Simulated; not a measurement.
Reactions of `CS[SiH2][AlH][NH2]`.

Program: an electronic-structure code. Geometries: PBE0-D4/def2-TZVP. ΔE: electronic, gas phase. CBS: MP2 limit from def2 TZ/QZ plus the TZ coupled-cluster correction, frozen cores. This one scheme is used for every species. DFT in def2-TZVPP. Triplets are unrestricted, without spin–orbit coupling. def2 core potentials past Kr. For Br, Te outer-core shells are correlated without core-valence functions, which leaves a few kJ/mol of doubt a bond. Scalar relativity is left out up to krypton. One conformer a species, not always the lowest.

```tsv
reaction	B2PLYP (kJ/mol)	HF/CBS(def2) (kJ/mol)	CCSD/CBS(def2) (kJ/mol)	CCSD(T)/CBS(def2) (kJ/mol)
`CS[SiH2][AlH][NH2]` + `ClBBr` → `CS[SiH2]BCl` + `[NH2][AlH][Br]`	-66	-86	-71	-67
`CS[SiH2][AlH][NH2]` + NH₃ → `[NH2][AlH][NH2]` + `CS[SiH3]`	-89	-105	-86	-82
`CS[SiH2][AlH][NH2]` + H₂ → `[NH2][AlH2]` + `CS[SiH3]`	-23	-51	-20	-13
`CS[SiH2][AlH][NH2]` → `[CH2]` (triplet) + `[NH2][AlH][SiH2]S`	411	268	409	422
`CS[SiH2][AlH][NH2]` + CH₃OH → `C[O][AlH][NH2]` + `CS[SiH3]`	-137	-154	-131	-127
`CS[SiH2][AlH][NH2]` + `CC#CC` → `CC#CCC` + `[NH2][AlH][SiH2]S`	-13	-20	-14	-12
`CS[SiH2][AlH][NH2]` + `CNC` → `C[N](C)[AlH][NH2]` + `CS[SiH3]`	-83	-89	-80	-79
`CS[SiH2][AlH][NH2]` + H₂Te → `[NH2][AlH][SiH2][TeH]` + CH₃SH	-15	-17	-18	-17
`CS[SiH2][AlH][NH2]` + H₂S → `CS[SiH2]S` + `[NH2][AlH2]`	-64	-71	-62	-61
```

Largest T1 diagnostic: 0.013, for `[NH2][AlH][SiH2]S`.

Wall-clock times of runs on species here (2 to 14 atoms): PBE0-D4/def2-TZVPP single point (22 runs), 0.05 to 5.5 s each; PBE0-D4/def2-TZVP vibrational analysis (19 runs), 0.15 s to 3 min each. They ran on 2 to 4 threads of various AMD EPYC, Arm Neoverse and Intel Xeon processors (where recorded). Some hosts were shared with other jobs. The program was a development build.
